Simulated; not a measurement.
Cu3+, 26 electrons, occupied as [Ne] 3p6 3d10 (not the ground configuration).

All-electron calculation, Dirac Kohn-Sham, XLYP, spin-unpolarised, spherical densities, finite nucleus; Fermi nuclear charge, rms radius 3.8823 fm. Program: a radial shooting solver on a logarithmic mesh with Libxc functionals.

Energy parts (eV):
| part | energy |
|---|---|
| total | -44756.731 |
| kinetic | 45525.266 |
| electron-nucleus | -106664.696 |
| Hartree | 18190.160 |
| exchange-correlation | -1807.461 |

Orbitals (lengths in bohr, moments of r in powers of bohr; <r^-3> diverges for s and p1/2; r(90%) holds 90 % of the orbital's charge):
| orbital | occ. | eigenvalue (eV) | r(90%) | <r^-3> | <1/r> | small-component weight |
|---|---|---|---|---|---|---|
| 1s1/2 | 2 | -8910.949 | 0.0931 | - | 29.17 | 1.10e-02 |
| 2s1/2 | 2 | -1113.792 | 0.364 | - | 6.364 | 2.07e-03 |
| 2p1/2 | 2 | -982.8777 | 0.334 | - | 6.322 | 2.06e-03 |
| 2p3/2 | 4 | -962.2860 | 0.339 | 687.7 | 6.181 | 2.03e-03 |
| 3p1/2 | 2 | -122.0656 | 1.12 | - | 1.903 | 4.23e-04 |
| 3p3/2 | 4 | -119.3746 | 1.13 | 90.55 | 1.870 | 4.14e-04 |
| 3d3/2 | 4 | -51.2438 | 1.42 | 9.443 | 1.550 | 3.01e-04 |
| 3d5/2 | 6 | -50.9059 | 1.43 | 9.230 | 1.542 | 2.98e-04 |

The highest occupied level is 3d5/2 at -50.906 eV. The density falls to 0.001 e/bohr^3 at r = 2.68 bohr. The electron density at the nucleus is 2.193e+04 e/bohr^3. Summed over all electrons, <r^2> = 13.29 bohr^2, which gives a Langevin (diamagnetic) susceptibility term of -10.5 x 10^-6 cm^3/mol.

Timing: the run behind this took 0.09 s on one thread (processor not recorded).
